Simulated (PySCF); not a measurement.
Bonds: Hf1-C2 2.505 Å, Hf1-C4 2.506 Å, Hf1-C5 2.495 Å, Hf1-C6 2.495 Å, Hf1-C7 2.506 Å, Hf1-Cl12 2.351 Å, Hf1-Cl13 2.351 Å, Hf1-Cl14 2.352 Å, C2-Br3 1.866 Å, C2-C4 1.417 Å, C2-C7 1.417 Å, C4-C5 1.416 Å, C5-C6 1.417 Å, C6-C7 1.416 Å. C4 carries H8; C5 carries H9; C6 carries H10; C7 carries H11.

Geometry: PBE0-D3(BJ)/def2-SVP; GIAO shifts from PySCF 2.14.0 with density-fitted response routines, gas phase, scalar relativity only through the core potential, averaged over equivalent atoms.

At B3LYP/pcSseg-1 (def2-TZVP on Hf) (258 basis functions, 97 s wall time on 1 thread of an AMD EPYC, shared host):
```
         atoms  δ (ppm)
            C2    125.7
         C4/C7    124.1
         C5/C6    119.5
           Br3    504.5
        H8/H11     6.61
        H9/H10     6.42
Cl12/Cl13/Cl14    393.5
```

References, each an isolated molecule treated in the same way: 13C (σref 179.24), 1H (σref 31.38) against TMS; HBr for 79Br (σref 2544.71); HCl for 35Cl (σref 930.46).

Predict the values at PBE0/pcSseg-1 (def2-TZVP on Hf) on the same geometry.

Answers


```csv
atoms,δ at PBE0/pcSseg-1 (def2-TZVP on Hf),change
C2,123.3,-2.4
C4/C7,123.0,-1.1
C5/C6,118.8,-0.7
Br3,493.1,-11.4
H8/H11,6.74,+0.13
H9/H10,6.55,+0.13
Cl12/Cl13/Cl14,382.0,-11.5
```

Chemical shifts δ = σref − σ; 13C (184.41 ppm), 1H (31.27 ppm) against TMS; HBr for 79Br (2584.45 ppm); 35Cl (943.27 ppm) vs HCl, all at this level.

The largest change is at Cl12/Cl13/Cl14 (chlorine bonded to Hf). Cost: 258 basis functions, 2.5 min wall time on 1 thread of an AMD EPYC, shared host. The order of the carbon signals is the same at both levels.

Hf is described by an effective core potential, so it has no shielding of its own here; spin–orbit effects on the atoms bonded to it, which can be large, are absent, and the values of these neighbours are rough. Spin–orbit coupling is missing: it shields a carbon bonded to bromine, so the measured shift of such a carbon is lower than the computed one. The averaged Cl atoms aren't alike in the static structure (σ from 510 to 551 ppm); the average presumes fast exchange among these sites.
